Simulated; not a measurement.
**A barrier at the coupled-cluster level**

Start structure (C2H10AlAs, closed shell), relaxed at PBE0-D4/def2-TZVP:

```
14
angstrom
Al -0.8934 0.9737 0.0884
C 0.7747 0.4733 1.0078
C 0.8853 -0.9702 1.4921
H -0.9609 2.3215 -0.7575
H -2.2483 0.2151 0.4539
H -0.1734 -0.6630 -1.2470
As -0.6819 -0.7349 -2.6959
H 1.6315 0.7378 0.3769
H 0.8424 1.1572 1.8675
H 0.8912 -1.6784 0.6573
H 0.0419 -1.2465 2.1308
H 1.8003 -1.1491 2.0655
H -1.9592 0.0214 -2.3633
H 0.0497 0.5420 -3.0763
```

The step: C₂H₇Al ([CH3][CH2][AlH2]) + AsH₃ → AlAsH₄ ([AlH2][AsH2]) + C₂H₆ (CC); bonds formed: Al1–As7, C2–H6; bonds broken: Al1–C2, H6–As7. Computed with an electronic-structure code (basis: def2-TZVPP and def2-QZVPP); correlated methods freeze the cores. Filled d shells of the heavier atoms are correlated. The def2 sets are not built for correlating such inner shells, so the correlated values are less sure here. Extrapolation: Hartree–Fock as exp(−7.88 √X), correlation as X^−2.97. Energies below are by CCSD(T) at an estimated basis limit (MP2 extrapolated from triple and quadruple zeta, plus CCSD(T) − MP2 in triple zeta).

**Question.** What are the electronic barrier and the energy of the step, from the start structure to the end structure? (To be estimated.)

**Answer.** Computed: Barrier 90.3 kJ/mol; step energy -75.5 kJ/mol (downhill); reverse barrier, their difference, 165.8 kJ/mol. Barrier and step energy count from the start structure, the reverse barrier from the end structure.

The saddle point: One imaginary mode of 1149i cm⁻¹.
```json
{"pair": "Al1–As7", "start (Å)": "3.27", "saddle (Å)": "2.75", "end (Å)": "2.44"}
{"pair": "C2–H6", "start (Å)": "2.70", "saddle (Å)": "1.53", "end (Å)": "1.10"}
{"pair": "Al1–C2", "start (Å)": "1.97", "saddle (Å)": "2.11", "end (Å)": "2.82"}
{"pair": "H6–As7", "start (Å)": "1.54", "saddle (Å)": "1.86", "end (Å)": "3.04"}
```

Zero-point energy (harmonic, PBE0-D4): ZPE is 265.1 kJ/mol at the start and 263.0 kJ/mol at the saddle, so the barrier goes from 90.3 to 88.2 kJ/mol.

No T1 diagnostic of these runs exceeds 0.011.

Labels in which every atom is bracketed show which atoms are joined, not bond orders.

For scale, one of the runs: CCSD(T)/def2-TZVPP, 292 basis functions, launched by `dft run in.yaml --threads 8 --pin off --events-out ev --progress --plain --max-ram 19148MiB`. Time: 3.3 min of wall clock on 8 CPU threads of an Arm Neoverse V1; the host was shared. Peak host memory: 9.1 GiB.
